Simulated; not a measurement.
`CS[SiH2]CF` → `CS[SiH3]` + `[CH]F`  (formal loss of a carbene)

Calculated with an electronic-structure code (gas phase, PBE0-D4/def2-TZVP geometries, no zero-point term in ΔE). CCSD(T)/CBS is the MP2 limit (def2-TZVPP, def2-QZVPP) plus CCSD(T) − MP2 in def2-TZVPP, frozen cores. This one scheme is used for every species. DFT in def2-TZVPP. One conformer a species, not always the lowest.

```json
{"level": "LDA (SPW92)", "ΔE (eV)": "4.64"}
{"level": "PBE0-D4", "ΔE (eV)": "4.22"}
{"level": "CAM-B3LYP-D4", "ΔE (eV)": "4.05"}
{"level": "PBE", "ΔE (eV)": "4.07"}
{"level": "r2SCANh", "ΔE (eV)": "4.18"}
{"level": "HF/def2-TZVPP", "ΔE (eV)": "3.44"}
{"level": "MP2/def2-TZVPP", "ΔE (eV)": "4.17"}
{"level": "CCSD/CBS(def2)", "ΔE (eV)": "3.94"}
```

**Question.** What does CCSD(T)/CBS give? (An estimate is asked.)

**Answer.** Computed: +3.97 eV. The listed levels differ from it by 0.67, 0.25, 0.08, 0.10, 0.21, -0.53, 0.20, -0.03 eV.

Largest T1 diagnostic among the species: 0.018.

From PBE to PBE0 (25 % exact exchange), in def2-TZVPP and without D4, ΔE moves by +0.08 eV. In def2-TZVPP, CCSD(T) changes the Hartree–Fock value by +0.45 eV (the triples alone add +0.03 eV) and MP2 changes it by +0.74 eV. At CCSD(T), def2-SVP lies −0.15 eV from the extrapolated value and def2-TZVPP −0.08 eV.

CCSD(T)/CBS has its own doubt, a few kJ/mol and more with outer-core shells, so smaller differences from it don't rank the levels.

Wall times of runs on species here (3 to 12 atoms): CCSD(T)/def2-SVP single point (3 runs), 0.46 to 6.5 s each; PBE0-D4/def2-TZVP vibrational analysis (3 runs), 5.5 s to 3.2 min each. They ran on 2 to 4 threads of Arm Neoverse V1 or Arm Neoverse V2 (where recorded). Some hosts were shared, so the times are rough. The program was a development build.
